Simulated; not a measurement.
Reactions of CH3FSSi, SMILES `F[SiH2]C=S`.

Calculated with an electronic-structure code (gas phase, PBE0-D4/def2-TZVP geometries, no zero-point term in ΔE). CCSD(T)/CBS is the MP2 limit (def2-TZVPP, def2-QZVPP) plus CCSD(T) − MP2 in def2-TZVPP, frozen cores. This one scheme is used for every species. DFT in def2-TZVPP. def2 core potentials past Kr. For I, Se outer-core shells are correlated without core-valence functions, which leaves a few kJ/mol of doubt a bond. Scalar relativity is left out up to krypton. One conformer a species, not always the lowest.

| reaction | CCSD(T)/CBS(def2) (kJ/mol) |
| --- | --- |
| `F[SiH2]C=S` + `COCI` → `F[SiH2]OCI` + `CC=S` | -163 |
| `F[SiH2]C=S` + `COC[SeH]` → `F[SiH2]OC[SeH]` + `CC=S` | -171 |
| `F[SiH2]C=S` + `N[Si](F)(Cl)Cl` → `F[SiH2]N[Si](F)(Cl)Cl` + `C=S` | ? |
| `F[SiH2]C=S` + `F[SiH](F)S` → `F[SiH2]S[SiH](F)F` + `C=S` | -67 |
| `F[SiH2]C=S` + H₂S → `S=C[SiH2]S` + H–F | 70 |
| `F[SiH2]C=S` + H₂O → `OC=S` + `F[SiH3]` | ? |
| `F[SiH2]C=S` + `NCF` → `FCN[SiH2]F` + `C=S` | -61 |
| `F[SiH2]C=S` + CH₃SH → `CSC=S` + `F[SiH3]` | -1 |
| `F[SiH2]C=S` + `C[SiH2]O` → `C[SiH2]O[SiH2]F` + `C=S` | ? |

**Question.** Fill in the missing values. (Best estimate.)

**Answer.** The program gave: `F[SiH2]C=S` + `N[Si](F)(Cl)Cl` → `F[SiH2]N[Si](F)(Cl)Cl` + `C=S`: -70.8 kJ/mol; `F[SiH2]C=S` + H₂O → `OC=S` + `F[SiH3]`: +31.4 kJ/mol; `F[SiH2]C=S` + `C[SiH2]O` → `C[SiH2]O[SiH2]F` + `C=S`: -131.4 kJ/mol.

Largest T1 diagnostic: 0.018, for `OC=S`.

Wall times of runs on species here (2 to 12 atoms): PBE0-D4/def2-TZVPP single point (23 runs), 0.15 to 13 s each on 2 to 4 threads; PBE0-D4/def2-TZVP vibrational analysis (20 runs), 0.8 s to 4.7 min each on 2 to 4 threads, plus one NVIDIA H100 GPU for one of the runs. They ran on various AMD EPYC, Arm Neoverse and Intel Xeon processors (where recorded). Some hosts and some GPUs were shared, so the times are rough. The program was a development build.
